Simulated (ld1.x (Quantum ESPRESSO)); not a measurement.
## Configuration tests for iron (Fe) (RRKJ)

ld1.x (Quantum ESPRESSO) 7.5 input, shortened:

```
&input
   title='Fe', zed=26., rel=1, dft='BLYP', iswitch=3,
   config='[Ar] 3d7 4s1 4p0'
 /
 &inputp
   pseudotype=2, tm=.false., lloc=0,
   nlcc=.true., rcore=0.80
 /
3
3P  2  1   6.00   0.00  1.05  1.05  0.0
3D  3  2   7.00   0.00  0.95  0.95  0.0
3S  1  0   2.00   0.00  0.85  0.85  0.0
 &test
   configts(1)='3s2 3p6 3d7 4s1 4p0'
 /
```

Occupied shells without a wave of their own: 4s. They enter only through the test configuration that unscreens the potential, and ld1.x also counts them in the model core charge.

Energies are relative to the spin-unpolarised reference configuration 3s2 3p6 3d7 4s1 4p0; without spin polarisation the order of configurations can differ from experiment.

ld1.x takes every shell without a wave as core, so the model core holds the 4s electrons as well and exchange and correlation see them twice. This cancels in the reference configuration, but the file is broken for other ones, and its errors say nothing about a proper core correction.

| valence configuration | charge | ΔE all-electron (eV) | error AE − PS (meV) |
| --- | --- | --- | --- |
| 3s2 3p6 3d6 4s2 4p0 | 0 | 0.746 | +63 |
| 3s2 3p6 3d6 4s1 4p0 | +1 | 9.475 | -33 |
| 3s2 3p6 3d6 4s0 4p0 | +2 | 25.857 | -332 |
| 3s2 3p6 3d5 4s2 4p0 | +1 | 14.851 | +123 |
| 3s2 3p6 3d5 4s0 4p0 | +3 | 60.084 | -516 |
| 3s2 3p6 3d5 4s2 4p1 | 0 | 9.478 | +97 |
| 3s2 3p5 3d6 4s2 4p0 | +1 | 68.220 | +109 |

Levels in the configuration 3s2 3p6 3d6 4s1 4p0:

| level | all-electron (eV) | pseudo (eV) |
| --- | --- | --- |
| 3s | -102.316 | -102.381 |
| 3p | -68.435 | -68.499 |
| 3d | -15.910 | -15.965 |
| 4s | -12.412 | -12.598 |

ld1.x printed “convergence not achieved” for 7 of the counted tests; their residual had stalled under 1e-8, short of the target of 1e-14.

Run time: the calculation behind this took 2.9 s of wall time on one thread (processor not recorded).
